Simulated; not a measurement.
Input (CCSD(T)/aug-cc-pVDZ):

Input:
```yaml
crystal:
  periodic: [false, false, false]
  atoms:
    - {symbol: C, position_ang: [-1.31753073, -0.32771915, 1.26374725]}
    - {symbol: C, position_ang: [-0.71150270, -0.33924838, -0.14471000]}
    - {symbol: C, position_ang: [-1.03861339, 0.97669029, -0.85773641]}
    - {symbol: C, position_ang: [-1.30574657, -1.50877475, -0.93769083]}
    - {symbol: C, position_ang: [0.82475514, -0.53925964, -0.07753301]}
    - {symbol: C, position_ang: [1.57711432, 0.49650175, 0.69767062]}
    - {symbol: C, position_ang: [2.45644224, 1.34435226, 0.17897676]}
    - {symbol: H, position_ang: [-1.06076117, -1.23848432, 1.81041309]}
    - {symbol: H, position_ang: [-0.96846053, 0.52651881, 1.84553415]}
    - {symbol: H, position_ang: [-2.40660361, -0.26631635, 1.21015942]}
    - {symbol: H, position_ang: [-2.11943577, 1.11597146, -0.93090316]}
    - {symbol: H, position_ang: [-0.62075403, 1.83110797, -0.32411697]}
    - {symbol: H, position_ang: [-0.62963412, 0.98410330, -1.87091331]}
    - {symbol: H, position_ang: [-2.38948788, -1.40690296, -1.02739392]}
    - {symbol: H, position_ang: [-1.09751038, -2.46259472, -0.44723040]}
    - {symbol: H, position_ang: [-0.88830482, -1.55129795, -1.94633611]}
    - {symbol: H, position_ang: [1.01272140, -1.52265989, 0.36879521]}
    - {symbol: H, position_ang: [1.21395547, -0.57662264, -1.09902698]}
    - {symbol: H, position_ang: [1.37835108, 0.54158503, 1.76463200]}
    - {symbol: H, position_ang: [2.97460036, 2.07272475, 0.78971196]}
    - {symbol: H, position_ang: [2.69181408, 1.33761323, -0.87967152]}
basis:
  gaussian:
    orbitals: aug-cc-pVDZ
total_charge: 1
magnetization: {spin_polarized: true, initial_magnetization: 1}
correlation: {method: ccsd_t, electrons: outside_noble_gas}
```

Output:

```
Functional definition: HF
integrals: 4.86 GiB planned
2842 factors; integrals over basis functions are off by at most 8.1e-4 eV
1.75 GiB of device memory are held for the factors and their scratch space
mean field: 2.55 GiB planned
mean field evaluation 1: about -7416.4313 eV, gradient 4.3e1 eV
mean field evaluation 2: about -7416.4374 eV, gradient 4.3e1 eV
mean field evaluation 4: about -7426.7830 eV, gradient 5.6e0 eV
mean field evaluation 8: about -7427.0844 eV, gradient 3.7e-1 eV
mean field evaluation 16: about -7426.7759 eV, gradient 5.6e0 eV
mean field evaluation 32: about -7427.0596 eV, gradient 1.2e0 eV
mean field evaluation 64: about -7424.6205 eV, gradient 2.7e-1 eV
mean field -7427.08979501 eV, -272.9405157042 hartree, gradient 2.1e-6 eV, S^2 0.755774; 3 other end points of the search recorded, 0 dependent functions left out
determinant -7427.08979501 eV, -272.9405157042 hartree, with singles and doubles -7456.46274749 eV, -274.0199517983 hartree
determinant -7424.65707176 eV, -272.8511147739 hartree, with singles and doubles -7454.80156232 eV, -273.9589043691 hartree
7 core orbitals not correlated
reference -7427.08979501 eV, -272.9405157042 hartree; 21, 20 occupied and 259, 260 virtual orbitals, 2842 factors
second order -26.68781254 eV of doubles, -0.00000000 eV of singles
coupled cluster: 33.68 GiB planned
cycle   1  -29.24016610 eV  change    -1.2e0 eV  update   3.6e-2
cycle   2  -29.28697399 eV  change   -4.7e-2 eV  update   1.0e-2
cycle   3  -29.29034388 eV  change   -3.4e-3 eV  update   7.2e-3
cycle   4  -29.29444707 eV  change   -4.1e-3 eV  update   4.9e-3
cycle   5  -29.29799760 eV  change   -3.6e-3 eV  update   3.7e-3
cycle   6  -29.30172868 eV  change   -3.7e-3 eV  update   1.6e-3
cycle   7  -29.30294606 eV  change   -1.2e-3 eV  update   7.4e-4
cycle   8  -29.30319240 eV  change   -2.5e-4 eV  update   3.3e-4
cycle   9  -29.30322775 eV  change   -3.5e-5 eV  update   2.5e-4
cycle  10  -29.30308345 eV  change    1.4e-4 eV  update   1.7e-4
cycle  11  -29.30304385 eV  change    4.0e-5 eV  update   9.7e-5
cycle  12  -29.30306839 eV  change   -2.5e-5 eV  update   6.0e-5
cycle  13  -29.30307865 eV  change   -1.0e-5 eV  update   3.9e-5
perturbative correction -1.02368634 eV, -0.0376197793 hartree
Total energy: -7457.41656000 eV, -274.0550037614 hartree
```

This state (charge 1, doublet) is run at the relaxed geometry of the species with charge 0 and multiplicity 1.
